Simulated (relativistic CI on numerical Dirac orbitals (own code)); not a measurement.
## Crystal-field levels of No4+, 5f12

Calculated by Dirac-Coulomb-Breit CI, separate exchange-only KLI orbitals for each configuration, a model potential for QED, valence Slater integrals scaled by 0.75, one configuration in a parametric crystal field (own radial code).

Field parameters in Wybourne normalisation; cubic f-shell fields have B⁴₄ = √(5/14) B⁴₀ and B⁶₄ = −√(7/2) B⁶₀. The field is a parameter set, without covalency.

S is read from ⟨S²⟩ = S(S + 1).

Levels (cm⁻¹, degeneracy): 0 (1), 50 (3), 78 (2), 914 (1), 1170 (3), 1441 (3), 3650 (1), 4160 (3), 4556 (2), 5167 (3), 13780 (3), 15631 (2).

Which field gives this pattern?
A. Oh, B40 = 8900, B60 = 3010 cm⁻¹
B. Oh, B40 = -6060, B60 = 980 cm⁻¹
C. Oh, B40 = 1520, B60 = 880 cm⁻¹

B. Oh, B40 = -6060, B60 = 980 cm⁻¹, ground level with S = 0.98.
